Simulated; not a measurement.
Reaction (ligand exchange at the Si–O bond): `COB(S)O[SiH3]` + `[SiH3][NH][GeH3]` → `[SiH3][N]([SiH3])[GeH3]` + `COB(O)S`

Computed with an electronic-structure code on PBE0-D4/def2-TZVP structures; ΔE is electronic, products minus reactants. CBS: MP2 limit from def2 TZ/QZ plus the TZ coupled-cluster correction, frozen cores. This one scheme is used for every species. For Ge outer-core shells are correlated without core-valence functions, which leaves a few kJ/mol of doubt a bond. Scalar relativity is left out up to krypton. One conformer a species, not always the lowest.

`COB(S)O[SiH3]`:

Z-matrix (Å, degrees):
```
C
O 1 1.415
H 1 1.092 2 108.6
H 1 1.091 2 111.8 3 -120.8
H 1 1.092 2 108.8 3 118.3
B 2 1.352 1 122.4 3 123.8
O 6 1.361 2 121.7 1 0.0
S 6 1.829 2 118.3 1 179.9
Si 7 1.649 6 136.5 2 -175.8
H 8 1.341 6 94.7 2 1.5
H 9 1.485 7 110.5 6 -29.8
H 9 1.484 7 109.3 6 91.2
H 9 1.482 7 107.1 6 -149.9
```

`[SiH3][NH][GeH3]`:

Cartesian coordinates in Å:
```
Si -0.957 1.260 -0.060
N -0.537 -0.404 0.024
Ge 1.151 -1.130 0.084
H 0.168 2.031 0.531
H -2.207 1.518 0.705
H -1.181 1.766 -1.446
H -1.268 -1.071 -0.171
H 2.066 -0.067 0.706
H 1.662 -1.503 -1.323
H 1.102 -2.401 0.949
```

`[SiH3][N]([SiH3])[GeH3]`:

```xyz
13

Si   -1.466    0.871   -0.459
N     0.000    0.084    0.008
Si    1.042    0.645    1.266
Ge    0.429   -1.524   -0.818
H    -2.674    0.134    0.007
H    -1.483    2.235    0.129
H    -1.550    0.963   -1.943
H     0.730    0.029    2.586
H     2.445    0.279    0.924
H     0.925    2.120    1.397
H    -0.860   -2.065   -1.455
H     0.962   -2.492    0.251
H     1.502   -1.281   -1.893
```

`COB(O)S`:

Z-matrix (Å, degrees):
```
C
O 1 1.412
H 1 1.089 2 107.7
H 1 1.094 2 111.1 3 -119.3
H 1 1.094 2 111.1 3 119.3
B 2 1.358 1 122.2 3 -179.8
S 6 1.826 2 121.2 1 0.0
O 6 1.360 2 119.4 1 -180.0
H 7 1.341 6 94.3 2 180.0
H 8 0.962 6 111.4 2 0.0
```

```
                  species  CCSD/def2-TZVPP energy (Eh)
          `COB(S)O[SiH3]`                   -904.19904
       `[SiH3][NH][GeH3]`                  -2423.53379
`[SiH3][N]([SiH3])[GeH3]`                  -2713.80559
                `COB(O)S`                   -613.91662
```

(1) Work out ΔE.

Largest T1 diagnostic among the species: 0.012.

Results:

(1) ΔE = (-2713.80559) + (-613.91662) − (-904.19904) − (-2423.53379) = 0.01062 Eh = +27.9 kJ/mol. CCSD(T)/CBS gives +25.3 kJ/mol.

The D4 term adds −6.9 kJ/mol with B3LYP and −3.4 kJ/mol with PBE0; it sums over pairs of atoms, weighted by their polarisabilities, and B3LYP, whose exchange is more repulsive, gets the larger term. In def2-TZVPP, CCSD(T) changes the Hartree–Fock value by −19.8 kJ/mol (the triples alone add −2.8 kJ/mol) and MP2 changes it by −21.8 kJ/mol.

B3LYP here is the variant with VWN-RPA as its local correlation; programs differ in this.

Wall times of runs on species here (10 to 13 atoms): PBE0-D4/def2-TZVPP single point (4 runs), 3.5 to 5 s each on 2 to 4 threads, plus one NVIDIA H100 GPU for one of the runs; CCSD(T)/def2-TZVPP single point (4 runs), 9.5 s to 5.2 min each on 2 to 4 threads, plus one NVIDIA H100 GPU for 2 of the runs; PBE0-D4/def2-TZVP relaxation (4 runs), 37 s to 2.6 min each on 2 to 4 threads, plus one NVIDIA H100 GPU for 2 of the runs; PBE0-D4/def2-TZVP vibrational analysis (2 runs), 2.2 to 4 min each on 2 to 4 threads. They ran on AMD EPYC 7R13 or Arm Neoverse V1 (where recorded). Some hosts and some GPUs were shared, and the program was a development build.
